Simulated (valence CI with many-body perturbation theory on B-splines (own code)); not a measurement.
## Lr XXI: electric-dipole lines

Level of theory: valence CI with perturbative core correlation (CI+MBPT): five valence electrons over a frozen Dirac-Fock core [Xe] 4f14 5d10, a basis of 7 s, 7 p, 7 d, 7 f, 4 g, 2 h functions for each j, with the one-electron correlation potential Σ1, the two-electron term Σ2, the three-electron term Σ3, Breit, model QED; selected CI, second order for the rest, scaled by the run's own slope (own B-spline code, finite nucleus).

No measured spectrum was set against this ion. As an estimate, terms of the open shell hold to a few per cent of their energy, and close levels can change places. Among the levels kept, up to 1500 cm⁻¹ of a level comes from second order outside the variational space, and about a tenth of that is noise between levels of different J, which matters for small intervals.

Lines 1 to 50 of 525 in falling wavelength, among levels below 288460 cm⁻¹, chosen from the strongest by gf and those to the six lowest levels. Wavelengths and rates use the calculated energies, so an error of 2000 cm⁻¹ moves a line at 951.4 Å by 1.9 % and its rate by three times that or more. Electric multipoles are in the length gauge, E1 and E2 with the static RPA response of the core. Weak lines are less certain than strong ones. Lines between different terms over intervals too small for the method are left out, as are lines whose strength nearly cancels. Where a level lies close to another of its J and parity, the split of strength between their lines is uncertain. The highest levels of a list are the least certain.

Levels are named by their leading jj configuration (3d3/2^4 stands for four electrons in 3d with j = 3/2), which in mixed levels can hold well under half, so a name can repeat and another be missing. Letters in brackets count levels of one name in rising energy.

| λ vac (Å) | Upper | Lower | A (s⁻¹) | S (a.u.) |
| --- | --- | --- | --- | --- |
| 951.4 | (5f5/2 5f7/2^3 6s) J=9/2 [a] | (5f7/2^3 6s^2) J=7/2 | 4.02e+05 | 1.71e-03 |
| 874.0 | (5f5/2^4 6s) J=5/2 | (5f5/2^2 5f7/2 6s^2) J=3/2 [b] | 1.37e+06 | 2.70e-03 |
| 862.9 | (5f5/2^2 5f7/2^2 6s) J=11/2 [d] | (5f5/2 5f7/2^2 6s^2) J=9/2 [c] | 4.95e+05 | 1.89e-03 |
| 862.6 | (5f5/2^2 5f7/2 6s 6p1/2) J=11/2 | (5f5/2 5f7/2 6s^2 6p1/2) J=9/2 [b] | 9.39e+05 | 3.57e-03 |
| 856.7 | (5f5/2 5f7/2^3 6s) J=7/2 [c] | (5f7/2^3 6s^2) J=7/2 | 8.98e+05 | 2.23e-03 |
| 856.5 | (5f5/2^3 5f7/2 6s) J=11/2 [c] | (5f5/2 5f7/2^2 6s^2) J=11/2 [b] | 4.12e+05 | 1.53e-03 |
| 846.4 | (5f5/2^2 5f7/2^2 6s) J=9/2 [c] | (5f7/2^3 6s^2) J=9/2 | 5.14e+05 | 1.54e-03 |
| 843.8 | (5f5/2^2 5f7/2^2 6s) J=13/2 [c] | (5f7/2^3 6s^2) J=11/2 | 5.66e+05 | 2.35e-03 |
| 813.4 | (5f5/2^4 6s) J=9/2 | (5f5/2^2 5f7/2 6s^2) J=9/2 [a] | 1.82e+05 | 4.82e-04 |
| 808.6 | (5f5/2^3 5f7/2 6s) J=9/2 [b] | (5f5/2 5f7/2^2 6s^2) J=9/2 [a] | 7.12e+05 | 1.86e-03 |
| 802.0 | (5f5/2^3 5f7/2 6s) J=17/2 | (5f5/2 5f7/2^2 6s^2) J=15/2 | 4.33e+05 | 1.99e-03 |
| 801.8 | (5f5/2^2 5f7/2^2 6s) J=9/2 [e] | (5f5/2 5f7/2^2 6s^2) J=7/2 [c] | 4.81e+05 | 1.22e-03 |
| 789.3 | (5f5/2^2 5f7/2^2 6s) J=11/2 [e] | (5f7/2^3 6s^2) J=11/2 | 5.21e+05 | 1.52e-03 |
| 776.3 | (5f5/2^3 6s 6p1/2) J=9/2 [a] | (5f5/2^2 6s^2 6p1/2) J=9/2 | 6.42e+05 | 1.48e-03 |
| 766.0 | (5f5/2^2 5f7/2^2 6s) J=7/2 [e] | (5f5/2 5f7/2^2 6s^2) J=7/2 [c] | 1.17e+06 | 2.08e-03 |
| 764.5 | (5f5/2^2 5f7/2^2 6s) J=9/2 [g] | (5f5/2^2 6s^2 6p1/2) J=9/2 | 6.07e+05 | 1.34e-03 |
| 762.9 | (5f5/2^2 5f7/2^2 6s) J=17/2 [b] | (5f7/2^3 6s^2) J=15/2 | 5.03e+05 | 1.98e-03 |
| 762.5 | (5f5/2^3 5f7/2 6s) J=15/2 [b] | (5f5/2 5f7/2^2 6s^2) J=15/2 | 1.00e+06 | 3.50e-03 |
| 745.6 | (5f5/2^3 5f7/2 6s) J=7/2 [b] | (5f5/2^2 5f7/2 6s^2) J=5/2 [b] | 1.78e+06 | 2.92e-03 |
| 744.5 | (5f5/2^2 5f7/2^2 6s) J=13/2 [f] | (5f7/2^3 6s^2) J=11/2 | 4.53e+05 | 1.29e-03 |
| 729.8 | (5f5/2^3 5f7/2 6s) J=7/2 [d] | (5f5/2 5f7/2^2 6s^2) J=9/2 [b] | 1.64e+06 | 2.51e-03 |
| 726.5 | (5f5/2^2 5f7/2^2 6s) J=9/2 [i] | (5f5/2 5f7/2^2 6s^2) J=7/2 [c] | 1.60e+06 | 3.04e-03 |
| 725.9 | (5f5/2^2 5f7/2^2 6s) J=9/2 [j] | (5f5/2 5f7/2^2 6s^2) J=7/2 [d] | 7.40e+05 | 1.40e-03 |
| 725.7 | (5f5/2^2 5f7/2^2 6s) J=7/2 [h] | (5f5/2 5f7/2^2 6s^2) J=9/2 [c] | 1.08e+06 | 1.63e-03 |
| 725.6 | (5f5/2^2 5f7/2^2 6s) J=19/2 [a] | (5f5/2 5f7/2^2 6s^2) J=17/2 | 1.07e+06 | 4.03e-03 |
| 721.4 | (5f5/2^3 5f7/2 6s) J=9/2 [a] | (5f5/2^2 5f7/2 6s^2) J=7/2 [a] | 1.96e+06 | 3.63e-03 |
| 720.1 | (5f5/2^2 5f7/2^2 6s) J=7/2 [i] | (5f5/2 5f7/2^2 6s^2) J=9/2 [c] | 1.50e+06 | 2.22e-03 |
| 716.6 | (5f5/2^3 5f7/2 6s) J=13/2 [c] | (5f5/2 5f7/2^2 6s^2) J=11/2 [a] | 2.36e+06 | 6.00e-03 |
| 714.1 | (5f5/2^2 5f7/2^2 6s) J=9/2 [j] | (5f5/2 5f7/2^2 6s^2) J=7/2 [c] | 1.42e+06 | 2.55e-03 |
| 713.2 | (5f5/2^2 5f7/2^2 6s) J=17/2 [b] | (5f5/2 5f7/2^2 6s^2) J=17/2 | 6.20e+05 | 2.00e-03 |
| 708.6 | (5f5/2^3 6s 6p1/2) J=3/2 | (5f5/2^2 6s^2 6p1/2) J=5/2 | 1.82e+06 | 1.28e-03 |
| 707.0 | (5f5/2^4 6s) J=3/2 | (5f5/2^3 6s^2) J=5/2 | 1.79e+06 | 1.25e-03 |
| 703.1 | (5f5/2^2 5f7/2^2 6s) J=11/2 [c] | (5f5/2 5f7/2^2 6s^2) J=9/2 [b] | 8.76e+05 | 1.80e-03 |
| 701.5 | (5f5/2^3 6s 6p1/2) J=7/2 | (5f5/2^2 6s^2 6p1/2) J=5/2 | 1.70e+06 | 2.32e-03 |
| 698.8 | (5f5/2^2 5f7/2^2 6s) J=15/2 [a] | (5f5/2 5f7/2^2 6s^2) J=15/2 | 6.09e+05 | 1.64e-03 |
| 697.2 | (5f5/2^3 5f7/2 6s) J=7/2 [a] | (5f5/2^2 5f7/2 6s^2) J=7/2 [a] | 1.69e+06 | 2.26e-03 |
| 697.1 | (5f5/2^2 5f7/2^2 6s) J=9/2 [d] | (5f5/2 5f7/2^2 6s^2) J=9/2 [b] | 1.20e+06 | 2.01e-03 |
| 690.5 | (5f5/2 5f7/2^3 6s) J=13/2 [b] | (5f7/2^3 6s^2) J=11/2 | 5.75e+05 | 1.31e-03 |
| 690.3 | (5f5/2^4 6s) J=5/2 | (5f5/2^3 6s^2) J=5/2 | 4.62e+05 | 4.50e-04 |
| 688.7 | (5f5/2^2 5f7/2^2 6s) J=5/2 [f] | (5f5/2 5f7/2^2 6s^2) J=5/2 [b] | 1.42e+06 | 1.37e-03 |
| 687.5 | (5f5/2^2 5f7/2^2 6s) J=17/2 [a] | (5f5/2 5f7/2^2 6s^2) J=15/2 | 7.91e+05 | 2.28e-03 |
| 687.4 | (5f5/2^3 5f7/2 6s) J=7/2 [a] | (5f5/2^2 5f7/2 6s^2) J=5/2 [a] | 1.02e+06 | 1.30e-03 |
| 685.7 | (5f5/2^2 5f7/2^2 6s) J=9/2 [a] | (5f5/2^2 5f7/2 6s^2) J=9/2 [b] | 1.25e+06 | 1.98e-03 |
| 684.2 | (5f5/2^2 5f7/2^2 6s) J=17/2 [c] | (5f5/2 5f7/2^2 6s^2) J=17/2 | 7.36e+05 | 2.09e-03 |
| 682.9 | (5f5/2^3 5f7/2 6s) J=11/2 [c] | (5f5/2^2 5f7/2 6s^2) J=11/2 [b] | 3.00e+06 | 5.66e-03 |
| 682.3 | (5f5/2^3 5f7/2 6s) J=9/2 [a] | (5f5/2^2 5f7/2 6s^2) J=9/2 [a] | 1.18e+06 | 1.84e-03 |
| 682.2 | (5f5/2 5f7/2^3 6s) J=15/2 [a] | (5f7/2^3 6s^2) J=15/2 | 1.43e+06 | 3.59e-03 |
| 682.1 | (5f5/2^2 5f7/2^2 6s) J=15/2 [c] | (5f5/2 5f7/2^2 6s^2) J=13/2 [b] | 4.62e+05 | 1.16e-03 |
| 677.1 | (5f5/2^3 6s 6p1/2) J=9/2 [b] | (5f5/2^2 6s^2 6p1/2) J=7/2 | 1.33e+06 | 2.03e-03 |
| 676.3 | (5f5/2^3 5f7/2 6s) J=17/2 | (5f5/2^2 5f7/2 6s^2) J=15/2 | 4.65e+05 | 1.28e-03 |

Time and hardware: the calculation behind this took 30 min on one thread of Intel Xeon at 2.3 GHz. The host was shared with other jobs.
